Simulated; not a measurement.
The multiplicity was assumed; other spin states weren't computed. The geometry has Ih symmetry (within 0.05 Å) and had no frequency check at the DFT level, so a distortion to lower symmetry isn't ruled out.

Species: Al12Si (charge 0, multiplicity 1).

These are PBE0-D3(BJ)/def2-SVPD // B3LYP-D3(BJ)/def2-SVP run with values and carry that method's errors.

Input:
```yaml
crystal:
  periodic: [false, false, false]
  atoms:
    - { symbol: Si, position_ang: [0.000417, -0.000149, 0.000102] }
    - { symbol: Al, position_ang: [-1.262159, 2.030611, 1.143634] }
    - { symbol: Al, position_ang: [0.830351, 2.431272, -0.652169] }
    - { symbol: Al, position_ang: [-0.83306, -2.430421, 0.650789] }
    - { symbol: Al, position_ang: [1.605209, -1.424617, 1.554956] }
    - { symbol: Al, position_ang: [-1.604958, 1.423424, -1.555489] }
    - { symbol: Al, position_ang: [1.338271, 1.332734, 1.859571] }
    - { symbol: Al, position_ang: [-0.784419, -0.353089, 2.506882] }
    - { symbol: Al, position_ang: [1.263485, -2.030729, -1.142344] }
    - { symbol: Al, position_ang: [-1.338214, -1.332964, -1.859321] }
    - { symbol: Al, position_ang: [0.785072, 0.351123, -2.507132] }
    - { symbol: Al, position_ang: [2.603762, 0.297586, -0.396939] }
    - { symbol: Al, position_ang: [-2.603458, -0.29458, 0.397459] }
basis:
  gaussian: { orbitals: def2-svpd }
hamiltonian:
  xc: pbe0
  dispersion: d3bj
output:
  orbitals: { seedname: orb }
  forces: true
magnetization:
  spin_polarized: false
```

Output:

```
Functional definition: PBE0
2774 factors; integrals over basis functions are off by at most 1.9e-4 eV
mean field evaluation 1: about -86968.6804 eV, gradient 5.6e1 eV
mean field evaluation 2: about -86897.7308 eV, gradient 1.4e2 eV
mean field evaluation 4: about -86980.0534 eV, gradient 8.0e-1 eV
mean field evaluation 8: about -86980.1334 eV, gradient 1.3e-1 eV
mean field evaluation 16: about -86980.1334 eV, gradient 1.7e-4 eV
mean field -86980.13342515 eV, -3196.4609461224 hartree, gradient 7.0e-6 eV, S^2 0.000000; 0 other end points of the search recorded, 0 dependent functions left out
reference -86980.13347638 eV, -3196.4609480048 hartree; 85, 85 occupied and 227, 227 virtual orbitals, 2774 factors
Total energy: -86981.40332587 eV, -3196.5076141129 hartree
Atom 0 at     0.000417    -0.000149     0.000102 Å, force    -0.001386     0.001393    -0.001053 eV/Å
Atom 1 at    -1.262159     2.030611     1.143634 Å, force     0.062578    -0.101938    -0.058359 eV/Å
Atom 2 at     0.830351     2.431272    -0.652169 Å, force    -0.043460    -0.122463     0.033368 eV/Å
Atom 3 at    -0.833060    -2.430421     0.650789 Å, force     0.046504     0.120117    -0.032426 eV/Å
Atom 4 at     1.605209    -1.424617     1.554956 Å, force    -0.079537     0.070040    -0.077699 eV/Å
Atom 5 at    -1.604958     1.423424    -1.555489 Å, force     0.079095    -0.068718     0.077524 eV/Å
Atom 6 at     1.338271     1.332734     1.859571 Å, force    -0.066059    -0.066774    -0.094456 eV/Å
Atom 7 at    -0.784419    -0.353089     2.506882 Å, force     0.041033     0.018381    -0.124407 eV/Å
Atom 8 at     1.263485    -2.030729    -1.142344 Å, force    -0.063283     0.102160     0.057897 eV/Å
Atom 9 at    -1.338214    -1.332964    -1.859321 Å, force     0.066671     0.066460     0.094165 eV/Å
Atom 10 at     0.785072     0.351123    -2.507132 Å, force    -0.040396    -0.016856     0.125900 eV/Å
Atom 11 at     2.603762     0.297586    -0.396939 Å, force    -0.129817    -0.018550     0.022650 eV/Å
Atom 12 at    -2.603458    -0.294580     0.397459 Å, force     0.128058     0.016748    -0.023106 eV/Å
Dipole moment:    -0.000635     0.000157    -0.000072 e Å
```
